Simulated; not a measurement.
Reaction (redistribution): `[NH]=[Ta]([NH2])([NH2])[F]` + `O[SiH2]C[SiH](O)Cl` → `[NH]=[Ta]([NH2])([NH2])[Cl]` + `O[SiH2]C[SiH](O)F`

Program: an electronic-structure code. Geometries: PBE0-D4/def2-TZVP. ΔE: electronic, gas phase. CCSD(T)/CBS is the MP2 limit (def2-TZVPP, def2-QZVPP) plus CCSD(T) − MP2 in def2-TZVPP, frozen cores. DFT in def2-TZVPP. Elements past krypton have def2 core potentials. For Ta outer-core shells are correlated without core-valence functions, which leaves a few kJ/mol of doubt a bond. One conformer a species, not always the lowest.

```json
{"species": "`[NH]=[Ta]([NH2])([NH2])[F]`", "ωB97X-V energy (Eh)": "-324.32173"}
{"species": "`O[SiH2]C[SiH](O)Cl`", "ωB97X-V energy (Eh)": "-1232.02922"}
{"species": "`[NH]=[Ta]([NH2])([NH2])[Cl]`", "ωB97X-V energy (Eh)": "-684.61223"}
{"species": "`O[SiH2]C[SiH](O)F`", "ωB97X-V energy (Eh)": "-871.75228"}
```

(1) Work out ΔE.

Largest T1 diagnostic among the species: 0.018.

Results:

(1) ΔE = (-684.61223) + (-871.75228) − (-324.32173) − (-1232.02922) = -0.01356 Eh = -8.5 kcal/mol. CCSD(T)/CBS gives -11.3 kcal/mol.

From PBE to PBE0 (25 % exact exchange), in def2-TZVPP and without D4, ΔE moves by −1.3 kcal/mol.

Wall-clock times of runs on species here: PBE0-D4/def2-TZVP vibrational analysis (2 runs), 1.8 to 1.9 min each. They ran on 4 threads of Arm Neoverse V2 or Intel Xeon Platinum 8488C. Shared hosts; development build.
